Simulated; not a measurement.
C₃H₁₄N₄O₄V, that is [V(NH3)4(mal)]+ with one electron more, relaxed as a quartet with UKS PBE-D4/def2-SVP, starting from the PBE-D4/def2-SVP geometry of the charge +1 triplet. Force threshold 0.03 eV/Å.

Start:

Cartesian coordinates in Å:
```
V -0.221 -0.144 -0.428
N -0.497 -1.148 1.510
H -1.110 -1.972 1.592
H -0.849 -0.462 2.204
H 0.427 -1.443 1.875
N 0.138 0.938 -2.283
H 1.162 0.934 -2.409
H -0.105 1.920 -2.076
H -0.278 0.714 -3.198
O 1.644 -0.055 -0.155
C 2.067 0.237 1.095
O 2.603 -0.581 1.818
C 1.677 1.652 1.540
C 0.145 1.731 1.589
O -0.500 1.839 2.615
O -0.429 1.549 0.380
H 2.058 2.388 0.804
H 2.090 1.853 2.543
N -2.417 -0.164 -0.740
H -2.978 -0.910 -0.301
H -2.778 -0.079 -1.702
H -2.685 0.709 -0.256
N 0.104 -2.117 -1.390
H 1.111 -2.258 -1.204
H -0.007 -2.184 -2.413
H -0.371 -2.949 -1.008
```

```csv
step,energy (eV),largest force component (eV/Å),SCF passes
1,-43138.7345,2.245,29
2,-43139.0504,1.424,34
3,-43139.1921,0.945,31
4,-43139.2423,0.561,25
5,-43139.2785,0.378,27
6,-43139.3066,0.206,23
7,-43139.3132,0.147,25
8,-43139.3185,0.109,23
9,-43139.3202,0.040,22
10,-43139.3209,0.049,23
11,-43139.3212,0.015,24
```

Force components are those of the run's own axes.

End:

```xyz
26

V    -0.3345   -0.2630   -0.5081
N    -0.5539   -1.2079    1.4857
H    -1.1514   -2.0309    1.6398
H    -0.8667   -0.4669    2.1444
H     0.4014   -1.4487    1.8180
N     0.1513    0.9510   -2.2763
H     1.1810    0.8936   -2.2164
H    -0.0920    1.8785   -1.8921
H    -0.1294    0.9135   -3.2640
O     1.7463   -0.1558   -0.3137
C     1.9661    0.1484    0.9485
O     2.3410   -0.6588    1.8083
C     1.5816    1.5941    1.3461
C     0.0376    1.6432    1.4452
O    -0.5221    1.5618    2.5458
O    -0.5913    1.6547    0.2883
H     1.9275    2.2998    0.5653
H     2.0206    1.8336    2.3299
N    -2.5329    0.0072   -0.6079
H    -3.1695   -0.5954   -0.0697
H    -3.0121    0.2183   -1.4929
H    -2.4267    0.9018   -0.0835
N     0.3258   -2.2079   -1.3432
H     1.2982   -1.9838   -1.0418
H     0.3447   -2.3833   -2.3562
H     0.0597   -3.0970   -0.8996
```

By distances, no bond broke or formed. The bond that changes most is V1–O10, from 1.89 to 2.09 Å (atoms count from 1).

No frequencies were taken in this run, so the end may be a saddle point.

It took 35 s on 2 threads of AMD EPYC 7R13 on a shared host and a share (18 GiB) of an NVIDIA H100 80GB HBM3, peak host memory 0.93 GiB.
